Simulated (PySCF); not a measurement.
PySCF input:

```python
from pyscf import gto, scf, dft

mol = gto.M(
    atom='''
    Ca   -0.00000000   -0.00000000   -0.58396168
    F     0.00000000    0.00000000    1.29769263
    ''',
    basis='def2-tzvpd',
    charge=1,
    spin=2,
    symmetry='C2v',
    verbose=4,
)

mf = dft.UKS(mol, xc='m062x').density_fit(auxbasis='def2-universal-jkfit')
mf.grids.level = 4
mf.conv_tol = 1e-9
mf.max_cycle = 100
mf.max_memory = 1500
mf.kernel()
if not mf.converged:
    mf = mf.newton()
    mf.kernel(mf.make_rdm1())
mf.analyze()
```

Task: What final total energy does it print?

Result: -777.01360 Eh (M06-2X/def2-TZVPD).

This state (charge 1, triplet) is run at the relaxed geometry of the species with charge 1 and multiplicity 1, and is a spin state other than that species' own.
